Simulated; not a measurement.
Species: Lu LX. Configuration: [Ne] 3s2 (the NIST ground configuration). Method: Dirac Kohn-Sham, PBE, spin-unpolarised, spherical densities, finite nucleus; Fermi nuclear charge, rms radius 5.37 fm; computed with a radial shooting solver on a logarithmic mesh with Libxc functionals.

Normalised radial functions P(r) = r R(r) (large component), r in bohr:

r,2s1/2,2p3/2
0.0008769,0.5418,0.0077
0.000973,0.5878,0.0093
0.001088,0.6411,0.0115
0.001208,0.6942,0.0141
0.001351,0.7554,0.0174
0.001499,0.8160,0.0211
0.001676,0.8854,0.0261
0.00186,0.9536,0.0316
0.002064,1.0253,0.0384
0.002309,1.1061,0.0473
0.002562,1.1842,0.0573
0.002865,1.2710,0.0704
0.003179,1.3535,0.0851
0.003556,1.4432,0.1042
0.003946,1.5262,0.1257
0.004413,1.6136,0.1535
0.004897,1.6912,0.1845
0.005434,1.7631,0.2213
0.006078,1.8313,0.2687
0.006744,1.8832,0.3209
0.007543,1.9227,0.3874
0.00837,1.9403,0.4602
0.009362,1.9336,0.5519
0.01039,1.8990,0.6510
0.01162,1.8256,0.7744
0.01289,1.7188,0.9058
0.01431,1.5702,1.0545
0.016,1.3589,1.2347
0.01775,1.1117,1.4208
0.01986,0.7888,1.6407
0.02204,0.4367,1.8612
0.02465,0.0046,2.1130
0.02735,-0.4393,2.3554
0.03059,-0.9518,2.6185
0.03394,-1.4454,2.8565
0.03766,-1.9383,3.0786
0.04212,-2.4446,3.2874
0.04674,-2.8676,3.4404
0.05228,-3.2447,3.5469
0.05801,-3.4982,3.5800
0.06489,-3.6459,3.5345
0.072,-3.6545,3.4120
0.08053,-3.5230,3.1939
0.08936,-3.2790,2.9184
0.09915,-2.9372,2.5857
0.1109,-2.4922,2.1845
0.1231,-2.0437,1.7957
0.1376,-1.5642,1.3868
0.1527,-1.1555,1.0391
0.1708,-0.7818,0.7182
0.1895,-0.5092,0.4798
0.212,-0.2965,0.2889
0.2352,-0.1655,0.1673
0.261,-0.0847,0.0894
0.292,-0.0370,0.0412
0.324,-0.0154,0.0181
0.3624,-0.0052,0.0066
0.4021,-0.0017,0.0023
0.4497,-0.0004,0.0006
0.499,-0.0001,0.0002
0.5582,0.0000,0.0000
0.6193,0.0000,0.0000

2s1/2: eigenvalue -15345.8 eV, 1 radial node at r = 0.0247 bohr, <r> = 0.0800 bohr, 90 % of the charge inside 0.125 bohr. 2p3/2: eigenvalue -13773.2 eV, 0 radial nodes, <r> = 0.0736 bohr, 90 % of the charge inside 0.119 bohr.

Time and hardware: the calculation behind this took 0.05 s (wall time) on one thread (processor not recorded).
